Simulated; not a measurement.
Reaction (ligand exchange at a Ge–C bond): `C[CH](Cl)[GeH2][F]` + HCl → `[F][GeH2][Cl]` + `CCCl`

Computed with an electronic-structure code on PBE0-D4/def2-TZVP structures; ΔE is electronic, products minus reactants. CCSD(T)/CBS adds triple-zeta CCSD(T) − MP2 to the extrapolated MP2 energy (def2 sets, frozen cores). This one scheme is used for every species. DFT in def2-TZVPP. B3LYP here is the variant with VWN-RPA as its local correlation; programs differ in this. For Ge outer-core shells are correlated without core-valence functions, which leaves a few kJ/mol of doubt a bond. Scalar relativity is left out up to krypton. Each species was taken in one conformer, which may not be the lowest.

`C[CH](Cl)[GeH2][F]`:

```xyz
11

C    -1.048    0.166    0.982
C     0.402    0.036    0.583
Cl    1.137   -1.455    1.272
Ge    0.691   -0.122   -1.349
F    -0.028    1.308   -2.056
H    -1.152    0.217    2.068
H    -1.636   -0.681    0.622
H    -1.462    1.081    0.549
H     0.994    0.864    0.975
H     2.177   -0.092   -1.725
H    -0.076   -1.320   -1.922
```

HCl:

```xyz
2

Cl    0.148   -0.325    0.531
H    -0.148    0.325   -0.531
```

`[F][GeH2][Cl]`:

Cartesian coordinates in Å:
```
F 0.633 0.141 -1.561
Ge -0.124 -0.089 -0.023
Cl 1.053 0.985 1.395
H -0.051 -1.582 0.294
H -1.511 0.546 -0.106
```

`CCCl`:

```xyz
8

C     0.685    0.407    0.038
C    -0.580   -0.380   -0.188
Cl   -1.508   -0.575    1.328
H     1.228    0.508   -0.906
H     1.335   -0.094    0.757
H     0.461    1.406    0.414
H    -0.373   -1.387   -0.550
H    -1.247    0.115   -0.893
```

| species | B3LYP-D4 energy (Eh) |
| --- | --- |
| `C[CH](Cl)[GeH2][F]` | -2717.07698 |
| HCl | -460.83661 |
| `[F][GeH2][Cl]` | -2638.45107 |
| `CCCl` | -539.49833 |

Work out ΔE.

ΔE = (-2638.45107) + (-539.49833) − (-2717.07698) − (-460.83661) = -0.03581 Eh = -22.5 kcal/mol. CCSD(T)/CBS gives -20.4 kcal/mol.

Largest T1 diagnostic among the species: 0.011.

In def2-TZVPP, CCSD(T) changes the Hartree–Fock value by +7.4 kcal/mol (the triples alone add +0.7 kcal/mol) and MP2 changes it by +7.3 kcal/mol. From PBE to PBE0 (25 % exact exchange), in def2-TZVPP and without D4, ΔE moves by −0.8 kcal/mol. The D4 term adds +2.0 kcal/mol with B3LYP and +1.1 kcal/mol with PBE0; it sums over pairs of atoms, weighted by their polarisabilities, and B3LYP, whose exchange is more repulsive, gets the larger term.

Wall-clock times of runs on species here (2 to 11 atoms): PBE0-D4/def2-TZVPP single point (4 runs), 0.2 to 6.5 s each on 2 threads; B3LYP-D4/def2-TZVPP single point (4 runs), 0.25 to 9.6 s each on 2 threads; CCSD(T)/def2-TZVPP single point (4 runs), 0.25 to 26 s each on 2 threads, plus one NVIDIA H100 GPU for one of the runs; PBE0-D4/def2-TZVP relaxation (4 runs), 0.65 to 14 s each on 2 threads, plus one NVIDIA H100 GPU for one of the runs; PBE0-D4/def2-TZVP vibrational analysis (3 runs), 1.5 to 66 s each on 2 threads. They ran on AMD EPYC 7R13 or Arm Neoverse V1 (where recorded). Some hosts and some GPUs were shared with other jobs. The program was a development build.
